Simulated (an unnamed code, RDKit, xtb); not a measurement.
Species: tribromosilane, sum formula SiHBr₃, net charge 0, singlet state. SMILES: Br[SiH](Br)Br

Atoms: Si1, Br2, Br3, Br4, H5. Bonds: Si1-Br2, Si1-Br3, Si1-Br4, Si1-H5.

Optimised bond lengths (Å) and angles (degrees) at several levels: MMFF94 with RDKit; GFN1-xTB with xtb; GFN2-xTB with xtb; HF/def2-TZVP with the unnamed code; PBE/def2-TZVP with the unnamed code.

| coordinate | MMFF94 | GFN1-xTB | GFN2-xTB | HF/def2-TZVP | PBE/def2-TZVP |
|---|---|---|---|---|---|
| Si1-Br2 | 2.211 | 2.244 | 2.207 | [?] | 2.219 |
| Si1-H5 | 1.485 | 1.439 | 1.441 | [?] | 1.482 |
| Br2-Si1-Br3 | 109.3 | 110.6 | 109.0 | [?] | 110.1 |
| Br2-Si1-H5 | 109.7 | 108.3 | 109.9 | [?] | 108.8 |

Question: Some entries are withheld; supply them.

Answer: 
- Si1-Br2, HF/def2-TZVP: 2.205
- Si1-H5, HF/def2-TZVP: 1.455
- Br2-Si1-Br3, HF/def2-TZVP: 110.0
- Br2-Si1-H5, HF/def2-TZVP: 108.9
